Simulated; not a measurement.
The gradient vanishes at this geometry of [TiH3]+ (point group D3h).

```xyz
4

Ti     0.0000     0.0000     0.0000
H      1.6525     0.0000     0.0000
H     -0.8263     1.4311     0.0000
H     -0.8263    -1.4311     0.0000
```
Charge +1, spin multiplicity 1.

Q: Minimum or saddle, according to r2SCAN/def2-TZVP, restricted?

A: First-order saddle, 582i cm⁻¹. Vibrational wavenumbers (cm⁻¹): 582i, 889, 889, 1832, 1845, 1845. The lowest imaginary mode moves mainly H2, H3, H4. Stepping along it and relaxing lowers the energy by 4.89 kcal/mol: the bonds are kept, in a shape that is pyramidal, angles summing to 322° (that point against this one: sorted bond angles differing by up to 13°), and the point group is then C3v (minimum).
